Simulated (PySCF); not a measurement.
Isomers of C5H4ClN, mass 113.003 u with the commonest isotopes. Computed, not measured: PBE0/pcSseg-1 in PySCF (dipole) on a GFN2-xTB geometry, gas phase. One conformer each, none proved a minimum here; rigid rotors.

Task: Order these by dipole moment, smallest first.
A. `[N:1]#[C:2][C:3]#[C:4][CH2:5][CH2:6][Cl:7]` with C4–C5–C6–Cl7 180°
B. `ClC1=CC=NC=C1`
C. `Clc1ccccn1`
D. `ClC1=CC=CN=C1`

Result: B (0.66 D), D (2.06 D), A (3.03 D), C (3.36 D).

Task: Order these by rotational constant C, smallest first.
A. `ClC1=CC=CN=C1`
B. `[N:1]#[C:2][C:3]#[C:4][CH2:5][CH2:6][Cl:7]` with C4–C5–C6–Cl7 180°
C. `ClC1=CC=CC=N1`

Result: B (582.0 MHz), A (1269 MHz), C (1297 MHz).

Task: Order these by rotational constant A, smallest first.
A. `c1(cccnc1)Cl`
B. `Clc1ccncc1`
C. `[N:1]#[C:2][C:3]#[C:4][CH2:5][CH2:6][Cl:7]` with C4–C5–C6–Cl7 180°

Result: A (5938 MHz), B (6101 MHz), C (20077 MHz).

| SMILES | point group | Ia (u·Å²) | Ib (u·Å²) | Ic (u·Å²) | κ | μa (D) | μb (D) | μc (D) |
| --- | --- | --- | --- | --- | --- | --- | --- | --- |
| Clc1cccnc1 | Cs | 85.11 | 313.28 | 398.39 | -0.85 | 0.55 | 1.99 | 0.00 |
| N#CC#CCCCl | Cs | 25.17 | 849.59 | 868.39 | -1.00 | 2.97 | 0.61 | 0.00 |
| Clc1ccncc1 | C2v | 82.83 | 318.81 | 401.65 | -0.86 | 0.66 | 0.00 | 0.00 |
| Clc1ccccn1 | Cs | 84.80 | 304.84 | 389.64 | -0.85 | 2.83 | 1.81 | 0.00 |

Cost: 4 timed runs behind this (PBE0/pcSseg-1 NMR shielding; inputs of 11 atoms) took 12 to 17 s of wall time each, on one thread of Arm Neoverse V1 (where recorded). Some hosts were shared with other jobs, which can slow a run.
